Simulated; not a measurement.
Results of a calculation; reference values are marked as such.
Charge is removed step by step from the 6p up level of Po2+, starting from [Hg] 6p(up 2, down 0). Level of theory: scalar-relativistic Kohn-Sham, PBE, spin-polarised, spherical densities, finite nucleus; Fermi nuclear charge, rms radius 5.5628 fm (a radial shooting solver on a logarithmic mesh with Libxc functionals).

| removed (e) | E - E(0) (eV) | eigenvalue (eV) | E minus straight line (eV) |
|---|---|---|---|
| 0 | 0.000 | -21.862 | 0.000 |
| 0.25 | 5.725 | -23.965 | -0.800 |
| 0.5 | 11.979 | -26.095 | -1.070 |
| 0.75 | 18.768 | -28.250 | -0.806 |
| 1 | 26.099 | -30.427 | 0.000 |

Removing the whole electron costs 26.099 eV by Delta-SCF, against 21.862 eV from minus the eigenvalue at the starting occupation. Slater's transition state (half an electron removed) gives 26.095 eV. Integrating minus the eigenvalue over the occupation (Janak's theorem) gives 26.112 eV. In this scalar-relativistic scheme the density is built from large components alone, so the theorem holds only approximately. The mean slope of the eigenvalue, de/dn, is 8.56 eV per electron. Ionisation energy of Po2+ in the NIST Atomic Spectra Database: 27 eV (semi-empirical).

Beside tabulated values, note that scalar-relativistic runs lack spin-orbit coupling.

Timing: 5 timed runs behind this took 0.38 to 0.39 s of wall time each (median 0.38 s), on one thread (processor not recorded).
